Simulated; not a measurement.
The numbers below are computed, except where a source is named.
Cm I, 96 electrons, occupied as [Rn] 5f7 6d1 7s1.75 7p0.25 (fractional occupations, a model configuration).

Code: a radial shooting solver on a logarithmic mesh with Libxc functionals. Model: Dirac Kohn-Sham, PBE, spin-unpolarised, spherical densities, finite nucleus; open shells fill j = l - 1/2 first; Fermi nuclear charge, rms radius 5.8153 fm.

Energy parts (eV):
total: -852790.82
kinetic: 1068330.31
electron-nucleus: -2222929.91
Hartree: 315907.74
exchange-correlation: -14098.96

Orbitals (lengths in bohr, moments of r in powers of bohr; <r^-3> diverges for s and p1/2):
| orbital | occ. | eigenvalue (eV) | <r^-3> |
|---|---|---|---|
| 1s1/2 | 2 | -128361.1 | - |
| 2s1/2 | 2 | -24371.74 | - |
| 2p1/2 | 2 | -23566.13 | - |
| 2p3/2 | 4 | -18827.10 | 41290 |
| 3s1/2 | 2 | -6238.430 | - |
| 3p1/2 | 2 | -5864.201 | - |
| 3p3/2 | 4 | -4760.126 | 10440 |
| 3d3/2 | 4 | -4164.899 | 1866 |
| 3d5/2 | 6 | -3946.419 | 1399 |
| 4s1/2 | 2 | -1630.895 | - |
| 4p1/2 | 2 | -1458.614 | - |
| 4p3/2 | 4 | -1164.598 | 2820 |
| 4d3/2 | 4 | -890.0750 | 477.4 |
| 4d5/2 | 6 | -836.7911 | 347.8 |
| 4f5/2 | 6 | -475.3600 | 88.19 |
| 4f7/2 | 8 | -460.9743 | 82.06 |
| 5s1/2 | 2 | -370.9681 | - |
| 5p1/2 | 2 | -301.6622 | - |
| 5p3/2 | 4 | -228.5147 | 698.3 |
| 5d3/2 | 4 | -126.5521 | 99.82 |
| 5d5/2 | 6 | -115.6275 | 71.52 |
| 5f5/2 | 6 | -7.2042 | 8.953 |
| 5f7/2 | 1 | -5.8240 | 8.046 |
| 6s1/2 | 2 | -55.4184 | - |
| 6p1/2 | 2 | -34.9295 | - |
| 6p3/2 | 4 | -23.1428 | 105.5 |
| 6d3/2 | 1 | -2.4591 | 5.557 |
| 6d5/2 | 0 | -1.8937 | 3.492 |
| 7s1/2 | 1.75 | -4.6102 | - |
| 7p1/2 | 0.25 | -1.7168 | - |
| 7p3/2 | 0 | -1.0684 | 5.620 |

The highest occupied level is 7p1/2 at -1.717 eV. The configuration is held as typed, so some empty levels lie below it. The electron density at the nucleus is 8.671e+06 e/bohr^3. Summed over all electrons, <r^2> = 100.4 bohr^2, which gives a Langevin (diamagnetic) susceptibility term of -79.6 x 10^-6 cm^3/mol.

Run time: the calculation behind this took 0.44 s of wall time on one thread (processor not recorded).
